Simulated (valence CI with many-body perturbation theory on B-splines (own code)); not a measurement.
# E1 transitions of Rf90+

Method: valence CI with perturbative core correlation (CI+MBPT): four valence electrons over a frozen Dirac-Fock core [Ne], a basis of 11 s, 11 p, 10 d, 8 f, 5 g, 2 h functions for each j, with the one-electron correlation potential Σ1 (screened to all orders), the two-electron term Σ2, the three-electron term Σ3, Breit, model QED; selected single and double excitations, second order for the rest, scaled by the run's own slope (own B-spline code, finite nucleus).

No measured spectrum was set against this ion. As an estimate, large intervals hold to a few tenths of a per cent, small ones and those within an open d or f shell to about a per cent. Among the levels kept, up to 670 cm⁻¹ of a level comes from second order outside the variational space, and about a tenth of that is noise between levels of different J, which matters for small intervals.

Lines 1 to 50 of 494 in falling wavelength, among levels below 7257.8 eV, chosen from the strongest by gf and those to the six lowest levels. Wavelengths and rates use the calculated energies. Electric multipoles are in the length gauge, E1 and E2 with the static RPA response of the core. Weak lines are less certain than strong ones. Lines between different terms over intervals too small for the method are left out, as are lines whose strength nearly cancels. Where a level lies close to another of its J and parity, the split of strength between their lines is uncertain.

Levels are named by their leading jj configuration (3d3/2^4 stands for four electrons in 3d with j = 3/2), which in mixed levels can hold well under half, so a name can repeat and another be missing. Letters in brackets count levels of one name in rising energy.

| λ vac (nm) | Upper | Lower | A (s⁻¹) | log gf | Branch % |
| --- | --- | --- | --- | --- | --- |
| 5.137 | (3s 3p1/2 3d3/2 3d5/2) J=5 | (3s^2 3d3/2 3d5/2) J=4 | 2.53e+10 | -0.96 | 1.3 |
| 4.359 | (3s 3p1/2 3p3/2 3d5/2) J=5 | (3s^2 3p3/2 3d5/2) J=4 | 5.03e+10 | -0.80 | 92.3 |
| 4.356 | (3s 3p1/2 3d5/2^2) J=5 | (3s^2 3d5/2^2) J=4 | 6.44e+10 | -0.70 | 1.9 |
| 4.278 | (3s 3p1/2^2 3p3/2) J=2 | (3s^2 3p1/2 3p3/2) J=2 | 3.11e+10 | -1.37 | 41.5 |
| 4.271 | (3s 3p1/2 3d5/2^2) J=3 [a] | (3s^2 3d5/2^2) J=2 | 6.03e+10 | -0.94 | 1.5 |
| 4.204 | (3s 3p1/2 3p3/2 3d5/2) J=3 [b] | (3s^2 3p3/2 3d5/2) J=2 | 5.16e+10 | -1.02 | 0.6 |
| 4.149 | (3s 3p1/2 3p3/2 3d3/2) J=3 [c] | (3s^2 3p3/2 3d3/2) J=3 | 5.60e+10 | -0.99 | 0.1 |
| 4.102 | (3s 3p1/2^2 3p3/2) J=2 | (3s^2 3p1/2 3p3/2) J=1 | 4.37e+10 | -1.26 | 58.3 |
| 4.088 | (3s 3p1/2^2 3d5/2) J=3 | (3s^2 3p1/2 3d5/2) J=2 | 6.85e+10 | -0.92 | 3.8 |
| 4.054 | (3s 3p1/2 3d3/2 3d5/2) J=4 [b] | (3s 3p1/2 3p3/2 3d5/2) J=3 [c] | 4.42e+10 | -1.01 | 0.8 |
| 3.996 | (3s 3p1/2^2 3d3/2) J=1 | (3s^2 3p1/2 3d3/2) J=2 | 8.52e+10 | -1.21 | 61.0 |
| 3.989 | (3s 3p1/2 3d5/2^2) J=4 [b] | (3s^2 3d5/2^2) J=4 | 5.38e+10 | -0.94 | 1.4 |
| 3.953 | (3s 3p1/2 3d5/2^2) J=3 [b] | (3s^2 3d5/2^2) J=4 | 7.00e+10 | -0.94 | 1.2 |
| 3.932 | (3s 3p1/2^2 3d3/2) J=1 | (3s 3p1/2^2 3p3/2) J=1 | 3.56e+10 | -1.61 | 25.5 |
| 3.929 | (3p1/2^2 3d5/2^2) J=4 | (3s 3p1/2 3d5/2^2) J=3 [b] | 9.75e+10 | -0.69 | 2.7 |
| 3.894 | (3p1/2^2 3d5/2^2) J=4 | (3s 3p1/2 3d5/2^2) J=4 [b] | 8.25e+10 | -0.77 | 2.3 |
| 3.851 | (3s 3p1/2^2 3p3/2) J=1 | (3s^2 3p1/2 3p3/2) J=2 | 9.21e+10 | -1.21 | 1.0 |
| 3.847 | (3p1/2^2 3p3/2 3d3/2) J=3 | (3s 3p1/2 3p3/2 3d3/2) J=3 [c] | 6.62e+10 | -0.99 | 0.1 |
| 3.846 | (3s 3p1/2^2 3d5/2) J=2 | (3s^2 3p1/2 3d5/2) J=3 | 9.97e+10 | -0.96 | 5.2 |
| 3.842 | (3s 3p1/2^2 3d3/2) J=2 | (3s^2 3p1/2 3d3/2) J=2 | 7.61e+10 | -1.07 | 51.8 |
| 3.827 | (3p1/2^2 3d3/2 3d5/2) J=3 | (3s 3p1/2 3d3/2 3d5/2) J=3 [b] | 7.33e+10 | -0.95 | 3.6 |
| 3.824 | (3p1/2^2 3d5/2^2) J=2 | (3s 3p1/2 3d5/2^2) J=2 [b] | 1.12e+11 | -0.91 | 2.8 |
| 3.793 | (3s^2 3p1/2 3d3/2) J=2 | (3s^2 3p1/2 3p3/2) J=2 | 2.94e+10 | -1.50 | 99.9 |
| 3.783 | (3s 3p1/2^2 3d3/2) J=2 | (3s 3p1/2^2 3p3/2) J=1 | 2.75e+10 | -1.53 | 18.7 |
| 3.742 | (3p1/2^2 3p3/2 3d5/2) J=3 | (3s 3p1/2 3p3/2 3d5/2) J=4 [c] | 7.56e+10 | -0.95 | 0.9 |
| 3.725 | (3s 3p1/2 3p3/2 3d5/2) J=3 [c] | (3s^2 3p3/2 3d5/2) J=4 | 7.44e+10 | -0.97 | 0.2 |
| 3.708 | (3s 3p1/2^2 3p3/2) J=1 | (3s^2 3p1/2 3p3/2) J=1 | 3.98e+10 | -1.61 | 0.4 |
| 3.671 | (3s 3p3/2 3d3/2^2) J=3 [a] | (3s 3p3/2^2 3d3/2) J=4 | 1.16e+11 | -0.79 | 0.1 |
| 3.671 | (3p1/2^2 3d3/2^2) J=2 | (3p1/2^2 3p3/2 3d3/2) J=2 | 1.05e+11 | -0.97 | 20.9 |
| 3.667 | (3p1/2^2 3d3/2 3d5/2) J=2 | (3p1/2^2 3p3/2 3d5/2) J=3 | 9.50e+10 | -1.02 | 4.5 |
| 3.655 | (3p1/2^2 3d5/2^2) J=2 | (3s 3p1/2 3d5/2^2) J=3 [a] | 1.67e+11 | -0.78 | 4.2 |
| 3.651 | (3p1/2^2 3d3/2 3d5/2) J=4 | (3s 3p1/2 3d3/2 3d5/2) J=4 [c] | 7.75e+10 | -0.86 | 3.6 |
| 3.646 | (3s 3p1/2 3d3/2^2) J=3 | (3s 3p1/2 3p3/2 3d3/2) J=4 | 9.98e+10 | -0.86 | 9.3 |
| 3.645 | (3p1/2^2 3p3/2 3d5/2) J=2 | (3s 3p1/2 3p3/2 3d5/2) J=3 [b] | 1.35e+11 | -0.87 | 0.8 |
| 3.642 | (3p1/2^2 3d3/2^2) J=2 | (3s 3p1/2 3d3/2^2) J=3 | 1.76e+11 | -0.76 | 34.9 |
| 3.635 | (3s 3p1/2 3d3/2 3d5/2) J=4 [a] | (3s 3p1/2 3p3/2 3d5/2) J=5 | 5.64e+10 | -1.00 | 0.7 |
| 3.633 | (3s 3p1/2 3p3/2 3d3/2) J=2 [b] | (3s 3p1/2 3p3/2^2) J=3 | 1.52e+11 | -0.82 | 0.8 |
| 3.598 | (3p1/2^2 3d5/2^2) J=4 | (3s 3p1/2 3d5/2^2) J=5 | 1.57e+11 | -0.56 | 4.4 |
| 3.586 | (3p1/2^2 3d3/2 3d5/2) J=4 | (3s 3p1/2 3d3/2 3d5/2) J=5 | 1.58e+11 | -0.56 | 7.4 |
| 3.569 | (3s 3p1/2^2 3d3/2) J=1 | (3s 3p1/2^2 3p3/2) J=2 | 1.82e+10 | -1.98 | 13.1 |
| 3.566 | (3p1/2^2 3p3/2 3d3/2) J=1 | (3s 3p1/2 3p3/2 3d3/2) J=2 [b] | 1.64e+11 | -1.03 | 1.1 |
| 3.548 | (3p1/2^2 3d3/2 3d5/2) J=3 | (3s 3p1/2 3d3/2 3d5/2) J=4 [b] | 1.52e+11 | -0.70 | 7.6 |
| 3.499 | (3s 3p1/2 3d3/2 3d5/2) J=4 [b] | (3s 3p1/2 3p3/2 3d5/2) J=5 | 9.29e+10 | -0.81 | 1.6 |
| 3.445 | (3s 3p1/2^2 3d3/2) J=2 | (3s 3p1/2^2 3p3/2) J=2 | 1.56e+10 | -1.86 | 10.6 |
| 3.363 | (3p1/2^2 3p3/2 3d3/2) J=3 | (3s 3p1/2 3p3/2 3d3/2) J=4 | 7.92e+10 | -1.03 | 0.1 |
| 3.015 | (3s^2 3p1/2 3d3/2) J=1 | (3s^2 3p1/2 3p3/2) J=2 | 2.88e+10 | -1.93 | 0.0 |
| 2.926 | (3s^2 3p1/2 3d3/2) J=1 | (3s^2 3p1/2 3p3/2) J=1 | 1.97e+09 | -3.12 | 0.0 |
| 1.849 | (3p1/2^2 3d5/2^2) J=4 | (3s 3p1/2 3d3/2 3d5/2) J=3 [d] | 2.37e+11 | -0.96 | 6.7 |
| 1.834 | (3s 3p1/2 3d5/2^2) J=4 [b] | (3s^2 3d3/2 3d5/2) J=3 | 5.06e+11 | -0.64 | 12.7 |
| 1.800 | (3s 3p1/2 3d3/2 3d5/2) J=3 [d] | (3s 3p1/2 3p3/2 3d3/2) J=2 [f] | 5.87e+11 | -0.70 | 0.6 |

Run time: the run behind this took 1.9 min of wall time on one thread of Arm Neoverse V2. The host was shared with other jobs.
